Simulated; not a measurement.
Relaxation path of C2H11NSi2 (intended: SMILES C[SiH2][SiH2]CN) (every atom displaced at random, sigma 0.30 A). Level of theory: B3LYP (VWN5)/def2-TZVP, restricted.

SMILES: C[SiH2][SiH2]CN
```xyz
16

C     -3.0751     0.7486     0.1950
Si    -1.4873    -0.3452    -1.1901
Si     0.3083     0.4537     1.2140
C      2.0969    -0.5576    -0.1445
N      2.3881     0.7831    -0.6160
H     -3.5965     0.6880    -1.4305
H     -3.0484    -0.5291     0.1762
H     -2.9158     1.4328     0.7490
H     -0.1585     0.8243    -1.7144
H     -0.9624    -1.6580    -1.0313
H      0.2178     1.3272     2.1231
H     -0.0772    -0.9362     1.9037
H      2.9145    -0.9300     1.2812
H      2.1835    -1.6274     0.0707
H      3.2103    -0.2902    -0.2552
H      2.0017     0.6161    -1.3310
```
Charge 0, spin multiplicity 1.

Energy above the end point at the optimiser's evaluations (trial steps that it rejected included):

```tsv
evaluation	kcal/mol
1	491.35
2	290.26
3	163.73
4	82.07
5	32.12
6	11.83
7	4.47
8	0.93
9	0.58
10	0.12
11	0.06
12	0.02
13	0.01
14	0.01
15	0.00
16	0.00
17	0.00
18	0.00
19	0.00
20	0.00
```

Distances along the way (Å):

```tsv
evaluation	Si2–Si3	C1–H6	C4–H13
1	3.11	1.71	1.69
4	2.52	1.05	1.11
8	2.36	1.09	1.09
12	2.36	1.09	1.09
16	2.36	1.09	1.09
20	2.36	1.09	1.09
```

Outcome: the intended bonds are there; minimum (C1). Another start of this set ends 0.47 kcal/mol lower at this level (NC[SiH2]C[SiH3]; C1).
